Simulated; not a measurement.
The numbers below are computed, except where a source is named.
The polonium ion Po57+, configuration [Ar] 3d9. Level of theory: non-relativistic Kohn-Sham, LDA (Slater exchange, Perdew-Wang correlation), spin-unpolarised, spherical densities, point nucleus; relativity is left out, which matters for an element this heavy (a radial shooting solver on a logarithmic mesh with Libxc functionals).

Unscreened Slater integrals over Kohn-Sham orbitals (cm^-1).

F0(3d,3d): 1312800
F2(3d,3d): 679080
F4(3d,3d): 439340
F0(3d,3p): 1197300
F2(3d,3p): 571890
G1(3d,3p): 592910
G3(3d,3p): 400920
F0(3d,3s): 1156200
G2(3d,3s): 418710
F0(3d,2p): 1658100
F2(3d,2p): 519100
G1(3d,2p): 492380
G3(3d,2p): 284920
F0(3p,3p): 1129500
F2(3p,3p): 569960
F0(3p,3s): 1095500
G1(3p,3s): 699450
F0(3p,2p): 1492300
F2(3p,2p): 378660
G0(3p,2p): 146750
G2(3p,2p): 163190
F0(3s,3s): 1068100
F0(3s,2p): 1402400
G1(3s,2p): 141610
F0(2p,2p): 3135900
F2(2p,2p): 1504300

Derived for the open shells (J is the average intra-shell exchange parameter used in DFT+U). 3d: Racah B = F2/49 - 5 F4/441 = 8878 cm^-1, C = 35 F4/441 = 34870 cm^-1, C/B = 3.93, F4/F2 = 0.647, J = (F2 + F4)/14 = 79890 cm^-1.

The calculation behind this took 0.05 s on one thread (processor not recorded).
